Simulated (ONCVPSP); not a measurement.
fermium (Fm), ONCV: configuration errors across variants

- Element: fermium (Fm)
- Generator: ONCVPSP 4.0.1
- Type: optimised norm-conserving Vanderbilt (ONCV)
- Functional: PBEsol
- Relativity: scalar-relativistic
- Frozen core: [Xe] 4f14 5d10 5f11
- Valence charge: 11
- Reference configuration: 6s2 6p6 6d1 7s1.75 7p0.25
- Partial waves: 6s+7s: rc 2.25 bohr, ncon 4, nbas 8, qcut 6.3 1/bohr, 2 projectors; 6p+7p: rc 2.55 bohr, ncon 4, nbas 8, qcut 5 1/bohr, 2 projectors; 6d: rc 3.05 bohr, ncon 3, nbas 8, qcut 5 1/bohr, 2 projectors, debl 3 Ha
- Local potential: polynomial inside 1.60 bohr (lpopt 3, dvloc0 6 Ha)
- Core correction: Teter function fitted to the true core (icmod 2), fcfact 0.15

All-electron excitation energies from the reference (eV): (1) 6s2 6p6 6d1 7s2 7p0 -0.968; (2) 6s2 6p6 6d1 7s1 7p0 6.669; (3) 6s2 6p6 6d1 7s0 7p0 20.229; (4) 6s2 6p5 6d1 7s2 7p0 32.148.

1 further variants failed, have other tests or too few solved ones, and are left out.

Errors AE − PS in meV (a dash: test not solved or not reliable):

| change | (1) | (2) | (3) | (4) | bound ghosts | GHOST(+) flags above zero |
| --- | --- | --- | --- | --- | --- | --- |
| base | +0.4 | -4.4 | -35 | -354 | none | none |
| core correction Teter function, fcfact 4.75, rcfact 1.65 | +0.3 | -8.4 | -96 | -405 | none | none |
| p: qcut 7.3 | +0.4 | -4.4 | -35 | -321 | none | none |
| p: qcut 4.8 | +0.4 | -4.4 | -35 | -354 | none | none |
| core correction Teter function fitted to the true core (icmod 2), fcfact 0.66 | +0.7 | -2.9 | +11 | -384 | none | none |
| s: rc 2.22 | +0.4 | -4.3 | -34 | -354 | none | none |
| s: qcut 4.9; p: qcut 3.9; d: qcut 3.9 | +0.4 | -4.9 | -40 | -346 | none | none |

Problem. Give the same row for: local potential polynomial inside 1.60 bohr (lpopt 5, dvloc0 0 Ha).

Solution. +0.4, -4.3, -35, -354; bound ghosts: none; GHOST(+) flags above zero: s.

Cost: 8 timed runs behind this needed 8.1 to 9.3 s of wall time each (median 8.7 s), on one thread (processor not recorded).
